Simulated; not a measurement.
A set of 12 reactions (redistribution), with CCSD(T)/CBS values in kJ/mol:

```json
{"reaction": "`[SiH3][CH](S)[SbH2]` + `CBCF` → `CB[CH2][SbH2]` + `FC([SiH3])S`", "ΔE": "-33.3"}
{"reaction": "`F[Si]([SiH3])([SiH3])Cl` + `[OH][InH2]` → `O[Si](F)([SiH3])Cl` + `[SiH3][InH2]`", "ΔE": "-103.9"}
{"reaction": "`CB([SiH3])Cl` + `O[SiH](O)C[SiH](O)Cl` → `CB(Cl)[SiH2]O` + `O[SiH](O)C[SiH2]Cl`", "ΔE": "41.4"}
{"reaction": "`C[SiH2]S[SiH2]Cl` + `C/C=N\\[SiH3]` → `C/C=N\\[SiH2]Cl` + `C[SiH2]S[SiH3]`", "ΔE": "-14.1"}
{"reaction": "`[SiH3]N[SiH]1CO1` + `Cl[SiH2][SbH2]` → `Cl[SiH2][SiH]1CO1` + `[SiH3][NH][SbH2]`", "ΔE": "128.4"}
{"reaction": "`CO[SiH](Cl)[GeH3]` + `[SiH3]O[SiH2]S` → `S[SiH2][GeH3]` + `CO[SiH](Cl)O[SiH3]`", "ΔE": "-31.2"}
{"reaction": "`CB([SiH3])Cl` + `O=C=[N][GaH][Cl]` → `CB(Cl)N=C=O` + `[SiH3][GaH][Cl]`", "ΔE": "-60.4"}
{"reaction": "`[CH3][Y]([NH2])[F]` + `[CH3][SnH]([NH2])[OH]` → `[CH3][Y]([CH3])[NH2]` + `[NH2][SnH]([OH])[F]`", "ΔE": "180.1"}
{"reaction": "`[SiH3][SnH2][SiH3]` + `C=C([SiH3])CC` → `C[CH2][SnH2][SiH3]` + `C=C([SiH3])[SiH3]`", "ΔE": "19.1"}
{"reaction": "`CB([SiH3])Cl` + `CC(=O)O[SiH2]F` → `CB(Cl)OC(C)=O` + `F[SiH2][SiH3]`", "ΔE": "-13.8"}
{"reaction": "`[SiH3]S[SiH2]S[SiH3]` + `OBF` → `F[SiH2]S[SiH3]` + `OBS[SiH3]`", "ΔE": "22.2"}
{"reaction": "`[F][Zn][O][SiH3]` + `CC(C)[O][Ge][OH]` → `CC(C)[O][Zn][F]` + `[OH][Ge][O][SiH3]`", "ΔE": "7.6"}
```

Isolated molecules relaxed with PBE0-D4/def2-TZVP; ΔE leaves out vibrations. CBS: MP2 limit from def2 TZ/QZ plus the TZ coupled-cluster correction, frozen cores. This one scheme is used for every species. Double bonds are as drawn, so ΔE can hold a change between cis and trans. Functionals use def2-TZVPP. B3LYP here is the variant with VWN-RPA as its local correlation; programs differ in this. Elements past krypton have def2 core potentials. For Ga, Ge, In, Sb, Sn, Y outer-core shells are correlated without core-valence functions, which leaves a few kJ/mol of doubt a bond. Scalar relativity is left out up to krypton. One conformer a species, not always the lowest.

(1) Give the mean, mean absolute and largest difference (level minus CCSD(T)/CBS, kJ/mol) for: PBE-D4, r2SCAN-D4, PBE0-D4, B3LYP-D4, PBE, PBE0, B3LYP, MP2/def2-TZVPP, CCSD/def2-TZVPP, CCSD(T)/def2-TZVPP, SCS-MP2/def2-QZVPP, HF/CBS(def2), MP2/CBS(def2), CCSD/CBS(def2). (An estimate is asked.)

The largest T1 diagnostic in the set is 0.017, for `[OH][InH2]` (customary mark 0.02).

CCSD(T)/CBS is a level of theory with its own doubt, and the functionals carry their triple-zeta basis error, so these figures describe this set and don't rank the functionals.

Results:

(1) Computed: 
```tsv
level	mean	mean absolute	largest
PBE-D4	-2.5	7.6	-14.1
r2SCAN-D4	-2.6	4.4	-9.2
PBE0-D4	-1.4	4.8	11.9
B3LYP-D4	-2.1	3.7	-10.6
PBE	-4.1	8.1	-15.3
PBE0	-2.8	4.9	12.3
B3LYP	-4.7	5.8	-13.0
MP2/def2-TZVPP	0.6	2.6	-8.0
CCSD/def2-TZVPP	-1.1	1.9	-10.8
CCSD(T)/def2-TZVPP	-1.0	1.6	-6.1
SCS-MP2/def2-QZVPP	0.3	2.4	-4.7
HF/CBS(def2)	-2.6	7.4	-24.5
MP2/CBS(def2)	1.6	2.6	7.6
CCSD/CBS(def2)	-0.2	1.4	-4.7
```

Wall times of runs on species here (5 to 15 atoms): PBE-D4/def2-TZVPP single point (46 runs), 1 to 11 s each on 2 to 4 threads, plus one NVIDIA H100 GPU for 8 of the runs; r2SCAN-D4/def2-TZVPP single point (46 runs), 1.6 to 28 s each on 2 to 4 threads, plus one NVIDIA H100 GPU for 8 of the runs; B3LYP-D4/def2-TZVPP single point (46 runs), 1.2 to 20 s each on 2 to 4 threads, plus one NVIDIA H100 GPU for 8 of the runs; CCSD(T)/def2-QZVPP single point (4 runs), 5 to 80 s each on 2 threads, plus one NVIDIA H100 GPU for 3 of the runs; PBE0-D4/def2-TZVP relaxation (46 runs), 7.5 s to 4.2 min each on 2 to 4 threads, plus one NVIDIA H100 GPU for 9 of the runs; PBE0-D4/def2-TZVP vibrational analysis (29 runs), 24 s to 8.5 min each on 2 to 4 threads. They ran on various AMD EPYC, Arm Neoverse and Intel Xeon processors (where recorded). Some hosts and some GPUs were shared with other jobs. The program was a development build.
